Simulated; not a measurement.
Results of a calculation; reference values are marked as such.
Q: Sg+, configuration [Rn] 5f14 6d3 7s2 (the NIST ground configuration). Code: a radial shooting solver on a logarithmic mesh with Libxc functionals. Model: non-relativistic Kohn-Sham, TPSS, spin-polarised, spherical densities, point nucleus; open shells are filled with parallel spins first (spin-orbit coupling, left out, can overturn this in heavy ions); meta-GGA in the generalised Kohn-Sham scheme; relativity is left out, which matters for an element this heavy. Some entries of the table are withheld. Estimate them.

| orbital | occ. | eigenvalue (hartree) | <r> (bohr) |
|---|---|---|---|
| 1s down | 1 | -4956.964 | 0.01425 |
| 1s up | 1 | -4956.963 | 0.01425 |
| 2s up | 1 | -884.9523 | 0.05932 |
| 2s down | 1 | -884.9489 | 0.05932 |
| 2p up | 3 | -860.0899 | 0.04995 |
| 2p down | 3 | -860.0875 | 0.04995 |
| 3s up | 1 | -233.9327 | 0.1461 |
| 3s down | 1 | -233.9319 | 0.1461 |
| 3p up | 3 | -221.4139 | 0.1381 |
| 3p down | 3 | -221.4131 | 0.1381 |
| 3d up | 5 | -198.0989 | 0.1190 |
| 3d down | 5 | -198.0970 | 0.1190 |
| 4s up | 1 | -63.89854 | 0.3039 |
| 4s down | 1 | -63.89729 | 0.3039 |
| 4p up | 3 | -57.82314 | 0.3014 |
| 4p down | 3 | -57.82155 | 0.3013 |
| 4d up | 5 | -46.44850 | 0.2933 |
| 4d down | 5 | -46.44612 | 0.2933 |
| 4f up | 7 | -30.48690 | 0.2727 |
| 4f down | 7 | -30.48449 | 0.2727 |
| 5s up | 1 | -14.88280 | 0.6046 |
| 5s down | 1 | -14.87862 | 0.6047 |
| 5p up | 3 | -12.31328 | 0.6222 |
| 5p down | 3 | -12.30937 | 0.6223 |
| 5d up | 5 | -7.69755 | 0.6669 |
| 5d down | 5 | -7.69336 | 0.6667 |
| 6s up | 1 | -2.46108 | 1.334 |
| 6s down | 1 | -2.40785 | 1.325 |
| 5f up | 7 | -2.00066 | (1) |
| 5f down | 7 | -1.98911 | (2) |
| 6p up | 3 | -1.70056 | 1.471 |
| 6p down | 3 | -1.63722 | 1.461 |
| 6d up | 3 | (3) | 2.009 |
| 6d down | 0 | (4) | 2.042 |
| 7s up | 1 | (5) | 3.359 |
| 7s down | 1 | (6) | 3.488 |

A: 
(1) 5f up <r> (bohr): 0.8167
(2) 5f down <r> (bohr): 0.8130
(3) 6d up eigenvalue (hartree): -0.58128
(4) 6d down eigenvalue (hartree): -0.50912
(5) 7s up eigenvalue (hartree): -0.41308
(6) 7s down eigenvalue (hartree): -0.37965

Cost: the run behind this took 0.36 s of wall time on one thread (processor not recorded).
